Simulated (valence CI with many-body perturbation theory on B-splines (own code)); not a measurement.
# Bh³⁵⁺ in three bases

Calculated by valence CI with perturbative core correlation (CI+MBPT): four valence electrons over a frozen Dirac-Fock core [Xe] 4f14, a basis of 7 s, 7 p, 8 d, 6 f, 4 g, 1 h functions for each j, with the one-electron correlation potential Σ1 (screened to all orders), the two-electron term Σ2, the three-electron term Σ3, Breit, model QED; selected single and double excitations, second order for the rest, scaled by the run's own slope (own B-spline code, finite nucleus).

No measured spectrum was set against this ion. As an estimate, large intervals hold to a few tenths of a per cent, small ones and those within an open d or f shell to about a per cent. Only levels of the ground parity were solved; by the run's estimate the other parity begins above the list, which can be wrong where configurations are misplaced.

The reference run has the lowest level (5d3/2^4) J=0 and an ionisation energy of 1198.84 eV. Its largest variational space holds 17774 state functions.

Levels are named by their leading jj configuration (3d3/2^4 stands for four electrons in 3d with j = 3/2), which in mixed levels can hold well under half, so a name can repeat and another be missing. Letters in brackets count levels of one name in rising energy.

Changed runs:
A. basis 6 s, 6 p, 5 d, 5 f, 1 g
B. basis 5 s, 5 p, 4 d, 4 f

Excitation energies of the reference run in cm⁻¹, and shifts in cm⁻¹:

| Level | Reference | A | B |
| --- | --- | --- | --- |
| (5d3/2^3 5d5/2) J=1 | 218273 | -261 | -558 |
| (5d3/2^3 5d5/2) J=4 | 249884 | -49 | +405 |
| (5d3/2^3 5d5/2) J=2 | 255977 | -120 | +519 |
| (5d3/2^3 5d5/2) J=3 | 263234 | -86 | +677 |
| (5d3/2^2 5d5/2^2) J=2 [a] | 457694 | -330 | -317 |
| (5d3/2^2 5d5/2^2) J=0 [a] | 458512 | -302 | -670 |
| (5d3/2^2 5d5/2^2) J=4 [a] | 467714 | -277 | -188 |
| (5d3/2^2 5d5/2^2) J=3 [a] | 470084 | -323 | -138 |
| (5d3/2^2 5d5/2^2) J=5 | 481621 | -195 | +362 |
| (5d3/2^2 5d5/2^2) J=6 | 491131 | -99 | +702 |
| (5d3/2^2 5d5/2^2) J=1 | 491343 | -193 | +556 |
| (5d3/2^2 5d5/2^2) J=3 [b] | 498455 | -132 | +878 |
| Ionisation energy (eV) | 1198.84 | -0.07 | -0.16 |

Timing: 3 timed runs behind this needed 42 to 61 s of wall time each, on one thread of Arm Neoverse V2. The hosts were shared with other jobs, which can slow a run.
